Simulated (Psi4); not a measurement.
H$_{2}$Cl$_{3}$GaS (SMILES S.[Cl][Ga]([Cl])[Cl]), singlet, at a GFN2-xTB geometry (such geometries of metal compounds can be far from the true shape); PBE/pcseg-3 (Psi4).

Input for Psi4:
```
memory 2 GB

molecule mol {
0 1
  Ga    0.301800    0.208339   -0.014696
  Cl    1.490596   -0.922292   -1.321769
  Cl    0.584788   -0.078516    2.061838
  Cl   -0.517869    2.035297   -0.639493
  S    -1.999344   -1.318461   -0.170236
  H    -1.389373   -2.259077    0.553841
  H    -2.454662   -0.690372    0.915720
}

set basis pcseg-3
set reference rks

energy('pbe')
print_variables()
```

It wrote (shortened):

```
   => Loading Basis Set <=

    Name: PCSEG-3
    Role: ORBITAL
    Keyword: BASIS

         ---------------------------------------------------------
                                   SCF
               by Justin Turney, Rob Parrish, Andy Simmonett
                          and Daniel G. A. Smith
                              RKS Reference
         ---------------------------------------------------------

  ==> Geometry <==

    Molecular point group: c1
    Full point group: C1

    Geometry (in Angstrom), charge = 0, multiplicity = 1:

       Center              X                  Y                   Z               Mass
    ------------   -----------------  -----------------  -----------------  -----------------
         GA           0.265860376334     0.182314917310    -0.007682040421    68.925573500000
         CL           1.454656376334    -0.948316082690    -1.314755040421    34.968852682000
         CL           0.548848376334    -0.104540082690     2.068851959579    34.968852682000
         CL          -0.553808623666     2.009272917310    -0.632479040421    34.968852682000
         S           -2.035283623666    -1.344485082690    -0.163222040421    31.972071174400
         H           -1.425312623666    -2.285101082690     0.560854959579     1.007825032230
         H           -2.490601623666    -0.716396082690     0.922733959579     1.007825032230

  Running in c1 symmetry.

  Rotational constants: A =      0.03694  B =      0.03569  C =      0.03491 [cm^-1]
  Rotational constants: A =   1107.28591  B =   1069.84984  C =   1046.44017 [MHz]
  Nuclear repulsion =  775.066294915432422

  Charge       = 0
  Multiplicity = 1
  Electrons    = 100
  Nalpha       = 50
  Nbeta        = 50

  ==> Algorithm <==

  SCF Algorithm Type is DF.
  DIIS enabled.
  MOM disabled.
  Fractional occupation disabled.
  Guess Type is SAD.
  Energy threshold   = 1.00e-06
  Density threshold  = 1.00e-06
  Integral threshold = 1.00e-12

  ==> Primary Basis <==

  Basis Set: PCSEG-3
    Blend: PCSEG-3
    Number of shells: 114
    Number of basis functions: 390
    Number of Cartesian functions: 480
    Spherical Harmonics?: true
    Max angular momentum: 4

  ==> DFT Potential <==

   => LibXC <=

    Version 7.1.2
    S. Lehtola, C. Steigemann, M. J. T. Oliveira, and M. A. L. Marques,  SoftwareX 7, 1–5 (2018) (10.1016/j.softx.2017.11.002)

   => Composite Functional: PBE <=

    PBE GGA Exchange-Correlation Functional

    J.P. Perdew et. al., Phys. Rev. Lett., 77(18), 3865-3868, 1996

    Deriv               =              1
    GGA                 =           TRUE
    Meta                =          FALSE

    Exchange Hybrid     =          FALSE
    MP2 Hybrid          =          FALSE

   => Exchange Functionals <=

    1.0000     XC_GGA_X_PBE

   => Correlation Functionals <=

    1.0000     XC_GGA_C_PBE

   => LibXC Density Thresholds  <==

    XC_GGA_C_PBE:  1.00E-12
    XC_GGA_X_PBE:  1.00E-15

   => Molecular Quadrature <=

    Radial Scheme          =       TREUTLER
    Pruning Scheme         =           NONE
    Nuclear Scheme         =       TREUTLER

    Blocking Scheme        =         OCTREE
    BS radius alpha        =              1
    Pruning alpha          =              1
    Radial Points          =             75
    Spherical Points       =            302
    Total Points           =         151905
    Total Blocks           =           1256
    Max Points             =            256
    Max Functions          =            337
    Weights Tolerance      =       1.00E-15

   => Loading Basis Set <=

    Name: (PCSEG-3 AUX)
    Role: JKFIT
    Keyword: DF_BASIS_SCF

  ==> Integral Setup <==

  SCF_SUBTYPE=INCORE selected. In-core MEM_DF algorithm will be used.
  Using in-core AOs.

  ==> MemDFJK: Density-Fitted J/K Matrices <==

    J tasked:                   Yes
    K tasked:                    No
    wK tasked:                   No
    Algorithm:                 Core
    Schwarz Cutoff:           1E-12
    Mask sparsity (%):      11.9290
    Fitting Condition:        1E-10

   => Auxiliary Basis Set <=

  Basis Set: (PCSEG-3 AUX)
    Blend: DEF2-UNIVERSAL-JKFIT
    Number of shells: 224
    Number of basis functions: 814
    Number of Cartesian functions: 1031
    Spherical Harmonics?: true
    Max angular momentum: 5

  Minimum eigenvalue in the overlap matrix is 3.0249814049E-04.
  Reciprocal condition number of the overlap matrix is 3.8147717071E-05.
    Using symmetric orthogonalization.

  ==> Pre-Iterations <==

  SCF Guess: Superposition of Atomic Densities via on-the-fly atomic UHF (no occupation information).

   -------------------------
    Irrep   Nso     Nmo
   -------------------------
     A        390     390
   -------------------------
    Total     390     390
   -------------------------

  ==> Iterations <==

                           Total Energy        Delta E     RMS |[F,P]|

   @DF-RKS iter SAD: -3701.28509389564488   -3.70129e+03   0.00000e+00
   @DF-RKS iter   1: -3701.70883759225671   -4.23744e-01   8.35482e-03 ADIIS/DIIS
   @DF-RKS iter   2: -3636.28225544749102    6.54266e+01   2.48275e-02 ADIIS/DIIS
   @DF-RKS iter   3: -3702.84278073347741   -6.65605e+01   4.06379e-03 ADIIS/DIIS
   @DF-RKS iter   4: -3701.80757724710929    1.03520e+00   4.18797e-03 ADIIS/DIIS
   @DF-RKS iter   5: -3703.91942339183061   -2.11185e+00   1.65710e-03 ADIIS/DIIS
   @DF-RKS iter   6: -3704.14234290198283   -2.22920e-01   6.40373e-04 ADIIS/DIIS
   @DF-RKS iter   7: -3704.16730358289897   -2.49607e-02   2.17628e-04 ADIIS/DIIS
   @DF-RKS iter   8: -3704.16941332322358   -2.10974e-03   5.66120e-05 DIIS
   @DF-RKS iter   9: -3704.16962170322404   -2.08380e-04   1.45802e-05 DIIS
   @DF-RKS iter  10: -3704.16963218481760   -1.04816e-05   5.66467e-06 DIIS
   @DF-RKS iter  11: -3704.16963465122126   -2.46640e-06   1.54718e-06 DIIS
   @DF-RKS iter  12: -3704.16963482054189   -1.69321e-07   5.79407e-07 DIIS
  Energy and wave function converged.

  ==> Post-Iterations <==

   Electrons on quadrature grid:
      Ntotal   =   99.9999858801 ; deviation = -1.412e-05

    Orbital Energies [Eh]
    ---------------------

    Doubly Occupied:

[...]
    Virtual:

[...]
     390A     25.041584

    Final Occupation by Irrep:
              A
    DOCC [    50 ]
    NA   [    50 ]
    NB   [    50 ]

  @DF-RKS Final Energy: -3704.16963482054189

   => Energetics <=

    Nuclear Repulsion Energy =            775.0662949154324224
    One-Electron Energy =               -6689.7200762424581626
    Two-Electron Energy =                2395.8352308436014937
    DFT Exchange-Correlation Energy =    -185.3510843371174985
    Empirical Dispersion Energy =           0.0000000000000000
    VV10 Nonlocal Energy =                  0.0000000000000000
    Total Energy =                      -3704.1696348205418872

Computation Completed

Properties will be evaluated at   0.000000,   0.000000,   0.000000 [a0]

Properties computed using the SCF density matrix

 Multipole Moments:

 ------------------------------------------------------------------------------------
     Multipole            Electronic (a.u.)      Nuclear  (a.u.)        Total (a.u.)
 ------------------------------------------------------------------------------------

 L = 1.  Multiply by 2.5417464519 to convert [e a0] to [Debye]
 Dipole X            :          5.6954330           -6.7915743           -1.0961414
 Dipole Y            :          4.1164390           -4.9178446           -0.8014056
 Dipole Z            :         -1.0782411            1.3254482            0.2472070
 Magnitude           :                                                    1.3801769

 ------------------------------------------------------------------------------------

  Variable Map:
  ----------------------------------------------------------------------------
[...]
  Array Variable Map:
  ----------------------------------------------------------------------------
[...]
[...]
```
